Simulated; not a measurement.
Results of a calculation; reference values are marked as such.
All-electron atom: No13+ in [Hg] 5f7 6p2. Level of theory: scalar-relativistic Kohn-Sham, PBEsol, spin-polarised, spherical densities, finite nucleus; open shells are filled with parallel spins first (spin-orbit coupling, left out, can overturn this in heavy ions); Fermi nuclear charge, rms radius 5.9 fm (estimated from 0.836 A^(1/3) + 0.57 fm) (a radial shooting solver on a logarithmic mesh with Libxc functionals).

X-ray form factor f0, the Fourier transform of the density (f0(0) = 89):

sin(theta)/lambda (1/angstrom)  f0 (electrons)
0.05                                    88.567
0.1                                     87.299
0.15                                    85.282
0.2                                     82.645
0.25                                    79.544
0.3                                     76.142
0.4                                     69.026
0.5                                     62.228
0.6                                     56.219
0.8                                     46.803
1                                       40.027
1.25                                    33.714
1.5                                     28.694
2                                       20.979

Run time: the run behind this needed 0.32 s of wall time on one thread (processor not recorded).
